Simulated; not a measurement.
Steps of a relaxation of C$_{2}$H$_{4}$AlClO, SMILES `O[CH]1[CH2][Al]1[Cl]` with RKS PBE-D4/def2-SVP.

```sh
$ dft run in.yaml --threads 4 --pin off --events-out ev --progress --plain --max-ram 10444MiB
```

```yaml
crystal:
  periodic: [false, false, false]
  atoms:
    - {symbol: O, position_ang: [0.234100, 1.246700, 0.999400]}
    - {symbol: C, position_ang: [-0.406400, 0.082200, 0.599000]}
    - {symbol: C, position_ang: [0.604900, -0.937200, 0.150600]}
    - {symbol: Al, position_ang: [-0.337400, -0.203700, -1.369100]}
    - {symbol: Cl, position_ang: [-0.424500, 0.652000, -3.413300]}
    - {symbol: H, position_ang: [-0.553800, 1.967900, 0.989700]}
    - {symbol: H, position_ang: [-1.157000, -0.312000, 1.286300]}
    - {symbol: H, position_ang: [0.433200, -1.962500, 0.457100]}
    - {symbol: H, position_ang: [1.695500, -0.579700, 0.283200]}
basis:
  gaussian: {orbitals: def2-SVP}
hamiltonian: {xc: pbe, dispersion: d4}
relax: {f_tol: 0.03, max_steps: 200}
```

Positions (Å) and forces (eV/Å) along the path, 15 of 22 steps:

```xyz
9
step=1 energy=-23282.1798 eV
O     0.234    1.247    0.999   -2.253    2.994    0.279
C    -0.406    0.082    0.599   -1.294    0.381   -0.859
C     0.605   -0.937    0.151    2.688   -0.128   -1.321
Al   -0.337   -0.204   -1.369   -0.165    0.766   -0.660
Cl   -0.424    0.652   -3.413    0.095   -0.640    1.182
H    -0.554    1.968    0.990    2.537   -1.940    0.224
H    -1.157   -0.312    1.286   -0.482   -0.138    0.617
H     0.433   -1.962    0.457    0.050   -0.686    0.435
H     1.696   -0.580    0.283   -1.176   -0.609    0.103
9
step=3 energy=-23282.6673 eV
O     0.190    1.274    1.047    0.314   -0.378   -0.095
C    -0.459    0.114    0.548   -0.071    0.177    0.055
C     0.646   -0.924    0.050   -0.126   -0.215   -0.092
Al   -0.351   -0.128   -1.389    0.155   -0.066    0.328
Cl   -0.415    0.511   -3.386   -0.044    0.020   -0.202
H    -0.475    1.970    1.106   -0.354    0.363    0.088
H    -1.202   -0.312    1.263    0.065   -0.031   -0.054
H     0.481   -1.950    0.441   -0.028    0.047   -0.067
H     1.673   -0.602    0.304    0.088    0.083    0.039
9
step=4 energy=-23282.6439 eV rejected
O     0.186    1.311    1.041    0.336   -0.511    0.007
C    -0.449    0.139    0.552   -0.253   -0.141   -0.170
C     0.627   -0.925    0.039    0.408    0.295   -0.051
Al   -0.328   -0.098   -1.389   -0.029   -0.029    0.229
Cl   -0.410    0.454   -3.412   -0.048    0.044   -0.177
H    -0.489    1.997    1.156   -0.271    0.113    0.008
H    -1.129   -0.369    1.267   -0.267    0.314    0.142
H     0.438   -1.956    0.391   -0.057    0.021    0.068
H     1.642   -0.600    0.337    0.179   -0.105   -0.057
9
step=6 energy=-23282.6832 eV
O     0.198    1.279    1.067   -0.041    0.027    0.025
C    -0.455    0.138    0.539    0.040   -0.009   -0.025
C     0.651   -0.915    0.043    0.045    0.058    0.034
Al   -0.308   -0.095   -1.393   -0.023    0.010   -0.078
Cl   -0.449    0.432   -3.435   -0.006   -0.022    0.043
H    -0.479    1.971    1.191    0.036   -0.055    0.001
H    -1.200   -0.311    1.233   -0.029    0.023    0.009
H     0.456   -1.944    0.401   -0.005   -0.010   -0.010
H     1.674   -0.601    0.337   -0.017   -0.022    0.001
9
step=8 energy=-23282.6751 eV rejected
O     0.209    1.252    1.122    0.042    0.418    0.116
C    -0.443    0.159    0.538    0.010   -0.214   -0.103
C     0.659   -0.881    0.033   -0.269   -0.244   -0.112
Al   -0.311   -0.066   -1.405    0.077   -0.030    0.032
Cl   -0.454    0.345   -3.468   -0.021    0.013   -0.042
H    -0.473    1.934    1.256    0.027    0.147    0.097
H    -1.226   -0.282    1.197    0.005   -0.105   -0.032
H     0.444   -1.910    0.380    0.034   -0.079   -0.016
H     1.684   -0.597    0.330    0.095    0.095    0.060
9
step=9 energy=-23282.6859 eV
O     0.204    1.274    1.105   -0.004    0.004    0.012
C    -0.444    0.154    0.533    0.005    0.010   -0.013
C     0.658   -0.898    0.038   -0.005   -0.009    0.008
Al   -0.291   -0.073   -1.404   -0.006    0.004   -0.009
Cl   -0.473    0.367   -3.460    0.001   -0.002   -0.003
H    -0.475    1.959    1.248    0.000    0.000    0.006
H    -1.217   -0.296    1.197    0.004   -0.002   -0.002
H     0.448   -1.932    0.375    0.004   -0.003    0.009
H     1.679   -0.601    0.351    0.002   -0.002   -0.008
9
step=10 energy=-23282.6863 eV
O     0.205    1.272    1.122    0.002   -0.004    0.001
C    -0.441    0.162    0.530    0.022    0.023    0.008
C     0.657   -0.892    0.035   -0.038   -0.051   -0.019
Al   -0.290   -0.066   -1.410    0.010   -0.008    0.026
Cl   -0.473    0.341   -3.472   -0.002    0.005   -0.013
H    -0.474    1.954    1.276   -0.013    0.016    0.009
H    -1.222   -0.292    1.183   -0.001   -0.002   -0.015
H     0.444   -1.925    0.376    0.014    0.001    0.006
H     1.681   -0.600    0.342    0.005    0.020   -0.003
9
step=11 energy=-23282.6874 eV
O     0.209    1.266    1.163    0.007   -0.038   -0.024
C    -0.429    0.181    0.524   -0.001    0.061    0.036
C     0.655   -0.883    0.028   -0.101   -0.131   -0.021
Al   -0.291   -0.055   -1.421    0.037    0.007    0.052
Cl   -0.475    0.288   -3.495   -0.003    0.007   -0.012
H    -0.471    1.941    1.338   -0.024    0.027    0.010
H    -1.237   -0.278    1.143    0.032   -0.001   -0.039
H     0.442   -1.911    0.386    0.036    0.014    0.008
H     1.685   -0.596    0.316    0.017    0.053   -0.010
9
step=12 energy=-23282.6851 eV rejected
O     0.222    1.244    1.286   -0.236   -0.262   -0.271
C    -0.398    0.240    0.503   -0.072    0.167    0.369
C     0.639   -0.862    0.007   -0.254   -0.321    0.099
Al   -0.295   -0.026   -1.454    0.138    0.081   -0.027
Cl   -0.470    0.136   -3.565   -0.010    0.006    0.179
H    -0.460    1.900    1.529    0.027   -0.088   -0.050
H    -1.284   -0.235    1.020    0.331    0.184   -0.196
H     0.444   -1.870    0.438    0.123    0.135   -0.029
H     1.691   -0.574    0.219   -0.047    0.098   -0.074
9
step=16 energy=-23282.7110 eV
O     0.225    1.227    1.303   -0.260   -0.141   -0.080
C    -0.392    0.244    0.500   -0.140    0.129    0.238
C     0.613   -0.892    0.022   -0.101   -0.233    0.143
Al   -0.284   -0.030   -1.448    0.018    0.021   -0.139
Cl   -0.462    0.152   -3.560    0.017   -0.015    0.210
H    -0.457    1.888    1.545    0.113   -0.156   -0.073
H    -1.318   -0.205    0.972    0.409    0.165   -0.188
H     0.492   -1.879    0.523    0.085    0.193   -0.071
H     1.670   -0.552    0.127   -0.142    0.037   -0.039
9
step=17 energy=-23282.7258 eV
O     0.228    1.208    1.309   -0.191   -0.036   -0.025
C    -0.394    0.245    0.493    0.030    0.052    0.167
C     0.593   -0.905    0.028   -0.060   -0.018    0.022
Al   -0.277   -0.032   -1.447   -0.018   -0.024   -0.100
Cl   -0.456    0.162   -3.551    0.014   -0.008    0.111
H    -0.446    1.880    1.534    0.097   -0.091   -0.027
H    -1.312   -0.198    0.960    0.081    0.074   -0.101
H     0.514   -1.878    0.553    0.023    0.047    0.005
H     1.637   -0.529    0.106    0.023    0.004   -0.052
9
step=18 energy=-23282.7341 eV
O     0.225    1.171    1.375   -0.194   -0.105   -0.136
C    -0.380    0.261    0.488    0.217    0.106    0.131
C     0.570   -0.920    0.039    0.053    0.060    0.069
Al   -0.268   -0.037   -1.447   -0.027   -0.006   -0.030
Cl   -0.447    0.134   -3.544    0.008   -0.009   -0.033
H    -0.440    1.855    1.582    0.044   -0.015    0.020
H    -1.352   -0.140    0.869    0.071   -0.034    0.007
H     0.564   -1.857    0.636    0.023    0.113   -0.082
H     1.616   -0.514   -0.016   -0.196   -0.111    0.053
9
step=19 energy=-23282.7377 eV
O     0.223    1.184    1.367   -0.077   -0.099   -0.099
C    -0.376    0.265    0.489    0.058    0.056    0.136
C     0.569   -0.913    0.034    0.101    0.029    0.041
Al   -0.273   -0.032   -1.450   -0.030   -0.001   -0.012
Cl   -0.444    0.129   -3.550    0.005   -0.005   -0.006
H    -0.446    1.860    1.586    0.016   -0.026   -0.001
H    -1.332   -0.157    0.888    0.020    0.028   -0.035
H     0.550   -1.856    0.617   -0.009    0.053   -0.022
H     1.619   -0.526    0.001   -0.084   -0.036   -0.002
9
step=21 energy=-23282.7393 eV
O     0.225    1.184    1.365    0.060   -0.056   -0.014
C    -0.370    0.270    0.489   -0.023    0.026   -0.006
C     0.567   -0.909    0.033    0.011    0.013    0.007
Al   -0.277   -0.030   -1.455   -0.014    0.002    0.039
Cl   -0.438    0.112   -3.558    0.004   -0.008   -0.020
H    -0.451    1.840    1.616   -0.042    0.032    0.015
H    -1.333   -0.140    0.880    0.002   -0.011   -0.016
H     0.551   -1.846    0.623   -0.008    0.001    0.001
H     1.614   -0.526   -0.009    0.009    0.000   -0.007
9
step=22 energy=-23282.7397 eV
O     0.227    1.181    1.372    0.028    0.003    0.004
C    -0.368    0.277    0.488   -0.019   -0.017   -0.006
C     0.564   -0.904    0.031    0.005    0.001   -0.012
Al   -0.279   -0.024   -1.457    0.000   -0.005    0.022
Cl   -0.433    0.092   -3.563   -0.001    0.000   -0.008
H    -0.451    1.830    1.638   -0.016    0.009    0.006
H    -1.334   -0.135    0.871    0.002    0.007   -0.008
H     0.549   -1.839    0.625   -0.002    0.004   -0.001
H     1.612   -0.524   -0.023    0.003   -0.001    0.003
```

Run time 26 s (4 threads of an Arm Neoverse V1 on a shared host); peak host memory 0.15 GiB.
